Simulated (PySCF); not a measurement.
Al2(mu-F)2(F)4 (Al2F6), SMILES [F][Al]([F])[F].[F][Al]([F])[F] (of the two monomers; the molecule is their bridged dimer), neutral, multiplicity 1.

Geometry: B3LYP-D3(BJ)/def2-SVP. The isomer is the one that the SMILES or the coordinates give; other isomers of the formula were not compared.

These are ωB97X/def2-TZVP run with PySCF values and carry that method's errors.

Symmetry labels are those of the subgroup D2h that the program uses (full group D2h).

Problem. List the valence orbital energies around the gap with their symmetry. (The exact figures need the calculation; the answer reports its results.)

Solution. 
```json
[
 {"orbital": "HOMO−7", "symmetry": "Ag", "energy (eV)": "-15.16"},
 {"orbital": "HOMO−6", "symmetry": "B3u", "energy (eV)": "-15.12"},
 {"orbital": "HOMO−5", "symmetry": "B1u", "energy (eV)": "-15.04"},
 {"orbital": "HOMO−4", "symmetry": "B2g", "energy (eV)": "-14.95"},
 {"orbital": "HOMO−3", "symmetry": "Au", "energy (eV)": "-14.81"},
 {"orbital": "HOMO−2", "symmetry": "B1g", "energy (eV)": "-14.71"},
 {"orbital": "HOMO−1", "symmetry": "B3g", "energy (eV)": "-14.61"},
 {"orbital": "HOMO", "symmetry": "B2u", "energy (eV)": "-14.55"},
 {"orbital": "LUMO", "symmetry": "Ag", "energy (eV)": "0.72"},
 {"orbital": "LUMO+1", "symmetry": "B1u", "energy (eV)": "2.12"},
 {"orbital": "LUMO+2", "symmetry": "B3u", "energy (eV)": "2.46"},
 {"orbital": "LUMO+3", "symmetry": "B2u", "energy (eV)": "3.48"}
]
```
